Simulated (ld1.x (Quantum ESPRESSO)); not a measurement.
Configuration tests for Es (TM semilocal)

ld1.x (Quantum ESPRESSO) 7.5 input, shortened:

```
&input
   title='Es', zed=99., rel=1, dft='PZ', iswitch=3,
   config='[Rn] 5f11 6d0 7s0 7p0'
 /
 &inputp
   pseudotype=1, tm=.true., lloc=1,
   nlcc=.true., new_core_ps=.true., rcore=0.75
 /
4
6S  1  0   2.00   0.00  1.75  1.75  0.0
6D  3  2   0.00   0.00  3.70  3.70  0.0
5F  4  3  11.00   0.00  1.00  1.00  0.0
6P  2  1   6.00   0.00  1.65  1.65  0.0
 &test
   configts(1)='5f11 6s2 6p6 6d0 7s0 7p0'
 /
```

Energies are relative to the spin-unpolarised reference configuration 5f11 6s2 6p6 6d0 7s0 7p0; without spin polarisation the order of configurations can differ from experiment. Spin-polarised rows fill each open shell by Hund’s rule, majority spin first. Not all tests gave a result: 1 of 9 tests not solved or not reliable. Left out of the table: 5f11 6s2 6p6 6d0 7s0 7p2 (solver errors, printed error -7.7 eV).

| valence configuration | charge | ΔE all-electron (eV) | error AE − PS (meV) |
| --- | --- | --- | --- |
| 5f11 6s2 6p6 6d0 7s2 7p0 | 0 | -19.681 | +842 |
| 5f11 6s2 6p6 6d0 7s1 7p0 | +1 | -12.745 | +566 |
| 5f10 6s2 6p6 6d0 7s0 7p0 | +3 | 26.605 | +32 |
| 5f10 6s2 6p6 6d1 7s1 7p0 | +1 | -6.328 | +742 |
| 5f10 6s2 6p6 6d1 7s2 7p0 | 0 | -14.062 | +1193 |
| 5f11 6s1 6p6 6d0 7s2 7p0 | +1 | 44.493 | +1431 |
| 5f11 6s2 6p6 6d0 7s0 7p0 (spin-polarised) | +2 | -1.150 | +25 |
| 5f11 6s2 6p6 6d0 7s2 7p0 (spin-polarised) | 0 | -20.821 | +863 |

Timing: the calculation behind this needed 4.2 s of wall time on one thread (processor not recorded).
